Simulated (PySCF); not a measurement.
A single-point calculation

[La(NC)2]+ (singlet). PySCF 2.14.0, RKS PBE0, La def2-SVP with ECP46, N def2-SVP, C def2-SVP; non-relativistic Hamiltonian with scalar-relativistic core potentials where named; density fitting; no spin-orbit coupling. The geometry is an unrelaxed template.

```python
mol = gto.M(atom='''
La     0.00000     0.00000     0.00000
N      2.22400     0.00000     0.99530
C      3.30110     0.00000     1.47730
N     -2.22400     0.00000     0.99530
C     -3.30110     0.00000     1.47730''',
    basis={'La': 'def2-SVP', 'N': 'def2-SVP', 'C': 'def2-SVP'},
    ecp={'La': 'def2-SVP'},
    charge=1, spin=0)
mf = dft.RKS(mol, xc='PBE0')
mf.grids.atom_grid = (50, 194)  # f atoms: unpruned, at least (60, 302)
mf = mf.density_fit()  # fitting sets: La def2-universal-JKFIT, N def2-universal-JKFIT, C def2-universal-JKFIT
mf.conv_tol = 1e-08; mf.max_cycle = 55
mf.kernel(dm0)  # dm0: free metal ions and neutral atoms
```

Run from Python with OMP_NUM_THREADS=2; the lines above give its settings. Where DIIS fails, smearing, a level shift and second-order steps follow.
It took 4.7 s on 2 threads of Arm Neoverse V1, with other jobs on the host, peak memory 0.43 GiB.

Task: Where do the frontier levels lie, over both spins?

Result: HOMO -12.07 eV, LUMO -8.67 eV. 

Task: What are the Mulliken charges and spins?

Result: 
| atom | charge (e) | spin (e) |
| --- | --- | --- |
| La1 | 1.774 | 0.000 |
| N2 | -0.368 | 0.000 |
| C3 | -0.019 | 0.000 |
| N4 | -0.368 | 0.000 |
| C5 | -0.019 | 0.000 |
